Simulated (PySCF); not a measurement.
Isomers of C7H9N.

All values: CAM-B3LYP/def2-SVPD (PySCF) at PBE0-D3(BJ)/def2-SVP geometries, gas phase, one conformer each. Core orbitals are frozen in the response; Δα² is half the sum of the squared differences of the principal polarisabilities.

(1) Rank by dipole moment, lowest first.
A. `Cc1ccccc1N`
B. p-toluidine, `Cc1ccc(N)cc1`
C. `CC(C)=C1C[C@@H]1C#N`
D. `[CH2:1]=[CH:2]/[C:3]([CH3:4])=[CH:5]/[CH2:6][C:7]#[N:8]` with C1–C2–C3–C4 0°, C3–C5–C6–C7 -70°

(2) Rank by polarisability anisotropy Δα, highest first.
A. `CC(C)=C1C[C@@H]1C#N`
B. `[CH3:1][C:2]1=[CH:3][CH2:4][C@H:5]([C:6]#[N:7])[CH2:8]1` with C2–C3–C4–C5 -16°, C3–C4–C5–C6 150°, C4–C5–C8–C2 -24°, C1–C2–C8–C5 -167°
C. `[CH2:1]=[CH:2]/[C:3]([CH3:4])=[CH:5]/[CH2:6][C:7]#[N:8]` with C1–C2–C3–C4 0°, C3–C5–C6–C7 -70°
D. p-toluidine, `Cc1ccc(N)cc1`
E. `[NH2:1][CH2:2][c:3]1[cH:4][cH:5][cH:6][cH:7][cH:8]1` with H–N1–C2–C3 58° and -57°, N1–C2–C3–C4 -88° (benzylamine)

(3) Rank by mean static polarisability, highest first.
A. m-toluidine, `Cc1cccc(N)c1`
B. `[CH3:1][C:2]1=[CH:3][CH2:4][C@H:5]([C:6]#[N:7])[CH2:8]1` with C2–C3–C4–C5 -16°, C3–C4–C5–C6 150°, C4–C5–C8–C2 -24°, C1–C2–C8–C5 -167°
C. `[NH2:1][CH2:2][c:3]1[cH:4][cH:5][cH:6][cH:7][cH:8]1` with H–N1–C2–C3 58° and -57°, N1–C2–C3–C4 -88°

Results:

(1) B (1.38 D), A (1.70 D), D (3.89 D), C (4.63 D).

(2) D (8.81 Å³), C (7.99 Å³), E (6.54 Å³), A (5.55 Å³), B (4.93 Å³).

(3) A (13.62 Å³), C (13.22 Å³), B (12.36 Å³).

All values together:

```tsv
SMILES	μ (D)	HOMO (eV)	LUMO (eV)	α (Å³)	Δα (Å³)	ΔSCF removal energy (eV)
C=C(C)n1cccc1	1.37	-7.49	0.56	13.48	8.21	8.18
CC(C)=C1C[C@@H]1C#N	4.63	-8.70	0.77	13.10	5.55	9.34
Cc1ccc(N)cc1	1.38	-6.91	0.95	13.67	8.81	7.59
Cc1cccc(N)c1	1.48	-7.04	1.02	13.62	8.05	7.72
CC1=CC[C@H](C#N)C1	4.49	-8.50	0.98	12.36	4.93	–
NCc1ccccc1	1.31	-8.14	0.70	13.22	6.54	8.85
C=C/C(C)=C/CC#N	3.89	-8.22	-0.16	13.66	7.99	–
Cc1ccccc1N	1.70	-7.05	1.08	13.51	7.80	7.72
```

Conformers: `[CH2:1]=[C:2]([CH3:3])[n:4]1[cH:5][cH:6][cH:7][cH:8]1` with C1–C2–N4–C5 -178°; `[CH3:1][C:2]1=[CH:3][CH2:4][C@H:5]([C:6]#[N:7])[CH2:8]1` with C2–C3–C4–C5 -16°, C3–C4–C5–C6 150°, C4–C5–C8–C2 -24°, C1–C2–C8–C5 -167°; `[NH2:1][CH2:2][c:3]1[cH:4][cH:5][cH:6][cH:7][cH:8]1` with H–N1–C2–C3 58° and -57°, N1–C2–C3–C4 -88°; `[CH2:1]=[CH:2]/[C:3]([CH3:4])=[CH:5]/[CH2:6][C:7]#[N:8]` with C1–C2–C3–C4 0°, C3–C5–C6–C7 -70°.

A dash marks a removal energy that wasn't run or isn't settled.

Q: By how much does the ΔSCF value exceed −ε(HOMO) over the species that have both?

A: By 0.64 to 0.70 eV, 0.68 eV on average, over 6 species.

Cost: 8 timed runs behind this (TDDFT CAM-B3LYP/def2-SVPD; inputs of 17 atoms) needed 49 s to 4.7 min of wall time each (median 2.5 min), on one thread of Arm Neoverse V2 or Intel Xeon 6975P-C (where recorded). Some hosts were shared, so the times are rough.
